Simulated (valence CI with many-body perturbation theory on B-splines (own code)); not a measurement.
## E1 transitions of Cm⁸³⁺

Level of theory: valence CI with perturbative core correlation (CI+MBPT): three valence electrons over a frozen Dirac-Fock core [Ne], radial functions for each j: 11 s, 11 p, 9 d, 7 f, 5 g, 2 h, 1 i, with the one-electron correlation potential Σ1, the two-electron term Σ2, the three-electron term Σ3, Breit, model QED; selected CI, second order for the rest (own B-spline code, finite nucleus).

The last digits are not significant, and no measured levels were compared; by estimate large intervals hold to a few tenths of a per cent, small ones and those within an open d or f shell to about a per cent.

Lines 101 to 150 of 269 in falling wavelength, among levels below 31453 × 10³ cm⁻¹, chosen from the strongest by gf and those to the six lowest levels. Wavelengths and rates use the calculated energies. Electric multipoles are in the length gauge, E1 and E2 with the static RPA response of the core. Weak lines are less certain than strong ones. Lines between different terms over intervals too small for the method are left out, as are lines whose strength nearly cancels. The highest levels of a list are the least certain.

Levels are named by their leading jj configuration (3d3/2^4 stands for four electrons in 3d with j = 3/2), which in mixed levels can hold well under half, so a name can repeat and another be missing. Letters in brackets count levels of one name in rising energy.

| λ vac (Å) | Upper | Lower | A (s⁻¹) | S (a.u.) with core polarisation | S without |
| --- | --- | --- | --- | --- | --- |
| 8.114 | (3s 3p1/2 3p3/2) J=3/2 [a] | (3s^2 3p1/2) J=1/2 | 1.88e+11 | 1.98e-04 | 2.01e-04 |
| 8.108 | (3s 3p3/2 3d3/2) J=5/2 [b] | (3s^2 3d3/2) J=3/2 | 1.40e+12 | 2.22e-03 | 2.24e-03 |
| 8.076 | (3s 3p3/2 3d5/2) J=5/2 [a] | (3s^2 3d5/2) J=5/2 | 4.14e+12 | 6.45e-03 | 6.53e-03 |
| 8.073 | (3p1/2 3p3/2 3d5/2) J=7/2 [a] | (3s 3p1/2 3d5/2) J=5/2 [b] | 1.32e+12 | 2.73e-03 | 2.76e-03 |
| 8.035 | (3s 3p3/2^2) J=5/2 | (3s^2 3p3/2) J=3/2 | 8.00e+12 | 1.23e-02 | 1.24e-02 |
| 8.024 | (3p1/2 3p3/2^2) J=3/2 | (3s 3p1/2 3p3/2) J=1/2 | 1.18e+13 | 1.21e-02 | 1.22e-02 |
| 8.022 | (3s 3p3/2 3d5/2) J=7/2 [a] | (3s^2 3d5/2) J=5/2 | 7.41e+11 | 1.51e-03 | 1.53e-03 |
| 8.014 | (3p1/2 3p3/2 3d5/2) J=3/2 [a] | (3s 3p1/2 3d5/2) J=3/2 | 9.06e+12 | 9.21e-03 | 9.31e-03 |
| 7.999 | (3p1/2 3p3/2 3d5/2) J=7/2 [a] | (3s 3p1/2 3d5/2) J=7/2 | 1.73e+12 | 3.50e-03 | 3.54e-03 |
| 7.992 | (3s 3p3/2 3d3/2) J=5/2 [a] | (3s 3p1/2 3p3/2) J=3/2 [b] | 5.71e+12 | 8.63e-03 | 8.73e-03 |
| 7.991 | (3p1/2 3p3/2 3d3/2) J=3/2 [b] | (3s 3p1/2 3d3/2) J=3/2 [b] | 1.30e+12 | 1.30e-03 | 1.32e-03 |
| 7.986 | (3s 3p3/2 3d5/2) J=3/2 [a] | (3s^2 3d5/2) J=5/2 | 2.75e+12 | 2.77e-03 | 2.80e-03 |
| 7.974 | (3p1/2 3p3/2 3d5/2) J=5/2 [a] | (3s 3p1/2 3d5/2) J=5/2 [b] | 6.57e+12 | 9.86e-03 | 9.97e-03 |
| 7.972 | (3p1/2 3p3/2 3d3/2) J=5/2 [b] | (3s 3p1/2 3d3/2) J=3/2 [b] | 1.26e+13 | 1.89e-02 | 1.91e-02 |
| 7.967 | (3s 3p1/2 3d3/2) J=3/2 [a] | (3s 3p1/2^2) J=1/2 | 1.49e+11 | 1.49e-04 | 1.50e-04 |
| 7.965 | (3p1/2 3p3/2 3d5/2) J=9/2 | (3s 3p1/2 3d5/2) J=7/2 | 7.51e+12 | 1.87e-02 | 1.89e-02 |
| 7.958 | (3p1/2 3p3/2 3d3/2) J=5/2 [a] | (3s 3p1/2 3d3/2) J=5/2 | 3.50e+12 | 5.22e-03 | 5.28e-03 |
| 7.921 | (3p1/2 3d3/2^2) J=5/2 | (3p1/2^2 3d3/2) J=3/2 | 5.62e+12 | 8.27e-03 | 8.37e-03 |
| 7.921 | (3p1/2 3p3/2^2) J=3/2 | (3s 3p1/2 3p3/2) J=3/2 [b] | 2.85e+12 | 2.80e-03 | 2.83e-03 |
| 7.915 | (3p1/2 3p3/2 3d5/2) J=7/2 [b] | (3s 3p1/2 3d5/2) J=5/2 [b] | 6.91e+11 | 1.35e-03 | 1.37e-03 |
| 7.907 | (3s 3p3/2 3d3/2) J=3/2 [b] | (3s^2 3d3/2) J=3/2 | 1.01e+13 | 9.88e-03 | 9.99e-03 |
| 7.902 | (3p1/2 3p3/2 3d5/2) J=5/2 [a] | (3s 3p1/2 3d5/2) J=7/2 | 1.99e+12 | 2.91e-03 | 2.94e-03 |
| 7.895 | (3p1/2 3p3/2 3d5/2) J=5/2 [b] | (3s 3p1/2 3d5/2) J=3/2 | 4.50e+12 | 6.56e-03 | 6.64e-03 |
| 7.893 | (3p1/2 3p3/2 3d3/2) J=3/2 [a] | (3s 3p1/2 3d3/2) J=5/2 | 5.73e+12 | 5.56e-03 | 5.63e-03 |
| 7.886 | (3p1/2 3p3/2 3d5/2) J=7/2 [a] | (3s 3p1/2 3d5/2) J=5/2 [a] | 1.52e+13 | 2.94e-02 | 2.97e-02 |
| 7.879 | (3s 3p3/2 3d3/2) J=5/2 [a] | (3s 3p1/2 3p3/2) J=5/2 | 1.24e+12 | 1.80e-03 | 1.82e-03 |
| 7.874 | (3p1/2 3p3/2 3d5/2) J=5/2 [b] | (3s 3p1/2 3d5/2) J=5/2 [b] | 2.08e+12 | 3.01e-03 | 3.05e-03 |
| 7.873 | (3s 3p3/2 3d5/2) J=7/2 [b] | (3s^2 3d5/2) J=5/2 | 2.97e+13 | 5.72e-02 | 5.78e-02 |
| 7.864 | (3s 3p1/2 3p3/2) J=3/2 [b] | (3s^2 3p1/2) J=1/2 | 4.82e+12 | 4.62e-03 | 4.67e-03 |
| 7.858 | (3p1/2 3p3/2 3d3/2) J=1/2 [a] | (3p1/2^2 3p3/2) J=3/2 | 3.53e+12 | 1.69e-03 | 1.71e-03 |
| 7.853 | (3p1/2 3p3/2 3d3/2) J=1/2 [b] | (3s 3p1/2 3d3/2) J=1/2 | 5.41e+12 | 2.59e-03 | 2.62e-03 |
| 7.835 | (3s 3p3/2 3d3/2) J=1/2 [a] | (3s 3p1/2 3p3/2) J=3/2 [b] | 1.69e+12 | 8.04e-04 | 8.12e-04 |
| 7.835 | (3p1/2 3p3/2 3d5/2) J=1/2 | (3s 3p1/2 3d5/2) J=3/2 | 4.31e+12 | 2.05e-03 | 2.07e-03 |
| 7.834 | (3p1/2 3p3/2 3d3/2) J=7/2 | (3s 3p1/2 3d3/2) J=5/2 | 2.20e+13 | 4.17e-02 | 4.22e-02 |
| 7.833 | (3p1/2^2 3p3/2) J=3/2 | (3s 3p1/2^2) J=1/2 | 3.06e+12 | 2.90e-03 | 2.93e-03 |
| 7.833 | (3s 3p3/2 3d3/2) J=5/2 [c] | (3s^2 3d3/2) J=3/2 | 5.45e+13 | 7.76e-02 | 7.85e-02 |
| 7.823 | (3s 3p3/2 3d3/2) J=3/2 [a] | (3s 3p1/2 3p3/2) J=3/2 [b] | 1.77e+12 | 1.68e-03 | 1.69e-03 |
| 7.812 | (3p1/2 3p3/2 3d3/2) J=5/2 [a] | (3s 3p1/2 3d3/2) J=3/2 [a] | 8.07e+12 | 1.14e-02 | 1.15e-02 |
| 7.812 | (3s 3d3/2 3d5/2) J=5/2 [a] | (3s 3p1/2 3d5/2) J=3/2 | 1.20e+12 | 1.69e-03 | 1.72e-03 |
| 7.810 | (3p1/2 3p3/2^2) J=3/2 | (3s 3p1/2 3p3/2) J=5/2 | 5.18e+12 | 4.87e-03 | 4.93e-03 |
| 7.809 | (3p1/2 3p3/2 3d5/2) J=3/2 [a] | (3s 3p1/2 3d5/2) J=5/2 [a] | 4.34e+12 | 4.08e-03 | 4.13e-03 |
| 7.804 | (3p1/2 3p3/2 3d5/2) J=5/2 [b] | (3s 3p1/2 3d5/2) J=7/2 | 3.47e+12 | 4.89e-03 | 4.95e-03 |
| 7.787 | (3p1/2 3p3/2^2) J=1/2 | (3s 3p1/2 3p3/2) J=3/2 [b] | 2.37e+13 | 1.10e-02 | 1.12e-02 |
| 7.777 | (3p1/2 3p3/2 3d5/2) J=3/2 [b] | (3s 3p1/2 3d5/2) J=5/2 [b] | 1.10e+13 | 1.02e-02 | 1.03e-02 |
| 7.775 | (3s 3p3/2 3d3/2) J=1/2 [b] | (3s^2 3d3/2) J=3/2 | 4.09e+13 | 1.90e-02 | 1.92e-02 |
| 7.767 | (3s 3p3/2^2) J=1/2 | (3s^2 3p3/2) J=3/2 | 2.44e+13 | 1.13e-02 | 1.14e-02 |
| 7.764 | (3s 3p1/2 3p3/2) J=1/2 | (3s^2 3p1/2) J=1/2 | 3.34e+13 | 1.54e-02 | 1.56e-02 |
| 7.758 | (3s 3p3/2 3d3/2) J=5/2 [b] | (3s 3p1/2 3p3/2) J=3/2 [b] | 7.32e+12 | 1.01e-02 | 1.02e-02 |
| 7.751 | (3s 3d3/2 3d5/2) J=7/2 [a] | (3s 3p1/2 3d5/2) J=5/2 [b] | 1.08e+12 | 1.98e-03 | 2.00e-03 |
| 7.749 | (3p1/2 3p3/2 3d3/2) J=3/2 [a] | (3s 3p1/2 3d3/2) J=3/2 [a] | 1.32e+13 | 1.21e-02 | 1.22e-02 |

The run behind this took 78 s (wall time) on one thread of Arm Neoverse V2. The host was shared with other jobs.
